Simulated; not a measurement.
The numbers below are computed, except where a source is named.
All-electron atom: Pu in [Rn] 5f4 6d2 7s2 (not the ground configuration).

Level of theory: Dirac Kohn-Sham, LDA (Slater exchange, Perdew-Wang correlation), spin-unpolarised, spherical densities, finite nucleus; open shells are shared between the two j in proportion to 2j + 1; Fermi nuclear charge, rms radius 5.8948 fm (a radial shooting solver on a logarithmic mesh with Libxc functionals).

Energy parts (Ry):
part                        energy
total                  -59309.5417
kinetic                 73350.7079
electron-nucleus      -153716.9823
Hartree                 22022.3988
exchange-correlation     -965.6661

Orbitals (lengths in bohr, moments of r in powers of bohr; <r^-3> diverges for s and p1/2):
| orbital | occ. | eigenvalue (Ry) | <r^-3> |
|---|---|---|---|
| 1s1/2 | 2 | -8951.316 | - |
| 2s1/2 | 2 | -1686.208 | - |
| 2p1/2 | 2 | -1629.640 | - |
| 2p3/2 | 4 | -1316.810 | 38200 |
| 3s1/2 | 2 | -429.0377 | - |
| 3p1/2 | 2 | -402.7561 | - |
| 3p3/2 | 4 | -330.2834 | 9559 |
| 3d3/2 | 4 | -288.0391 | 1706 |
| 3d5/2 | 6 | -273.4958 | 1296 |
| 4s1/2 | 2 | -111.0292 | - |
| 4p1/2 | 2 | -99.01831 | - |
| 4p3/2 | 4 | -79.89615 | 2552 |
| 4d3/2 | 4 | -60.60785 | 429.6 |
| 4d5/2 | 6 | -57.11268 | 317.3 |
| 4f5/2 | 6 | -31.71353 | 79.43 |
| 4f7/2 | 8 | -30.78521 | 74.13 |
| 5s1/2 | 2 | -25.32461 | - |
| 5p1/2 | 2 | -20.55181 | - |
| 5p3/2 | 4 | -15.86295 | 623.6 |
| 5d3/2 | 4 | -8.81752 | 87.94 |
| 5d5/2 | 6 | -8.11499 | 63.99 |
| 5f5/2 | 1.71429 | -0.67877 | 7.911 |
| 5f7/2 | 2.28571 | -0.59102 | 7.191 |
| 6s1/2 | 2 | -4.02916 | - |
| 6p1/2 | 2 | -2.59844 | - |
| 6p3/2 | 4 | -1.79491 | 101.8 |
| 6d3/2 | 0.8 | -0.26463 | 6.510 |
| 6d5/2 | 1.2 | -0.21518 | 4.340 |
| 7s1/2 | 2 | -0.36244 | - |

The highest occupied level is 6d5/2 at -2.928 eV. The electron density at the nucleus is 7.213e+06 e/bohr^3. Summed over all electrons, <r^2> = 101.9 bohr^2, which gives a Langevin (diamagnetic) susceptibility term of -80.7 x 10^-6 cm^3/mol.

Time and hardware: the run behind this took 0.2 s of wall time on one thread (processor not recorded).
